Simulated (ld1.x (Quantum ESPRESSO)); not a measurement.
LDA (PZ) RRKJ dataset for Np (Z = 93), scalar-relativistic all-electron reference.

```json
{"Element": "neptunium (Np)", "Generator": "ld1.x (Quantum ESPRESSO) 7.5", "Type": "norm-conserving RRKJ (Kleinman–Bylander form)", "Functional": "LDA (PZ)", "Relativity": "scalar-relativistic", "Frozen core": "[Rn]", "Valence charge": "7", "Reference configuration": "5f4 6d1 7s1.75 7p0.25", "Partial waves": "7s (bound): rc 3.65 bohr; 6d (bound): rc 4.05 bohr; 5f (bound): rc 1.40 bohr; 7p (bound): rc 3.15 bohr", "Local potential": "the p channel", "Core correction": "none"}
```

All-electron outer shells of the reference configuration (LDA (PZ), scalar-relativistic, ld1.x):

```json
{"shell": "6s", "level (eV)": "-50.56", "outermost node (bohr)": "0.76", "outermost maximum (bohr)": "1.31"}
{"shell": "6p", "level (eV)": "-24.50", "outermost node (bohr)": "0.87", "outermost maximum (bohr)": "1.58"}
{"shell": "5f", "level (eV)": "-4.78", "outermost node (bohr)": "0.43", "outermost maximum (bohr)": "1.02"}
{"shell": "7s", "level (eV)": "-4.72", "outermost node (bohr)": "1.71", "outermost maximum (bohr)": "3.38"}
{"shell": "6d", "level (eV)": "-2.72", "outermost node (bohr)": "1.05", "outermost maximum (bohr)": "2.35"}
{"shell": "7p", "level (eV)": "-1.41", "outermost node (bohr)": "2.17", "outermost maximum (bohr)": "4.85"}
```

Problem. Does the generator finish with these settings?

Solution. No. ld1.x (Quantum ESPRESSO) 7.5 stopped with "compute_chi: n is too large": near the origin the numerical χ = (ε − T − V_loc)φ did not join its small-r series within 0.05 bohr.

The run behind this lasted 0.18 s of wall time on one thread (processor not recorded).
